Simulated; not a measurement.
Reaction (ligand exchange at the Si–O bond): `[OH][Al]([F])[O][SiH3]` + `C=C(N)S` → `C=C(N)S[SiH3]` + `[OH][Al]([OH])[F]`

Computed with an electronic-structure code on PBE0-D4/def2-TZVP structures; ΔE is electronic, products minus reactants. CBS: MP2 limit from def2 TZ/QZ plus the TZ coupled-cluster correction, frozen cores. One conformer a species, not always the lowest.

```
                 species  HF/CBS(def2) energy (Eh)
`[OH][Al]([F])[O][SiH3]`                -782.77015
               `C=C(N)S`                -530.68548
         `C=C(N)S[SiH3]`                -820.82579
     `[OH][Al]([OH])[F]`                -492.60012
```

(1) Work out ΔE.

Largest T1 diagnostic among the species: 0.012.

Answers

(1) ΔE = (-820.82579) + (-492.60012) − (-782.77015) − (-530.68548) = 0.02972 Eh = +0.81 eV. CCSD(T)/CBS gives +0.47 eV.

At CCSD(T), def2-SVP lies +0.03 eV from the extrapolated value and def2-TZVPP +0.03 eV. In def2-TZVPP, CCSD(T) changes the Hartree–Fock value by −0.28 eV (the triples alone add −0.05 eV) and MP2 changes it by −0.32 eV.

Wall times of runs on species here (6 to 12 atoms): CCSD(T)/def2-SVP single point (4 runs), 2.1 to 4.5 s each; PBE0-D4/def2-TZVP vibrational analysis (4 runs), 79 s to 2.4 min each. They ran on 2 to 4 threads of various AMD EPYC and Arm Neoverse processors (where recorded). Some hosts were shared, and the program was a development build.
